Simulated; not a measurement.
Harmonic frequencies (cm⁻¹) at PBE0-D4/def2-TZVP from the program: 72, 121, 156, 221, 231, 288, 332, 488, 585, 610, 649, 711, 782, 831, 906, 935, 979, 1006, 1051, 1094, 1216, 1448, 2306, 2544, 2654, 3134, 3216.

Each molecule was computed in one conformer, which needn't be the lowest.

Problem. Which molecule is it?
A. `BCS[SiH](F)Cl`
B. `OC[SiH2]CCl`
C. `B[SiH2]CS`
D. `C[SiH]1C=C1`

Solution. A.

Wall-clock times of runs on species here: PBE0-D4/def2-TZVP vibrational analysis (4 runs), 2.5 to 4.2 min each. They ran on 2 to 4 threads of Arm Neoverse V1 (where recorded). Some shared hosts; development build.
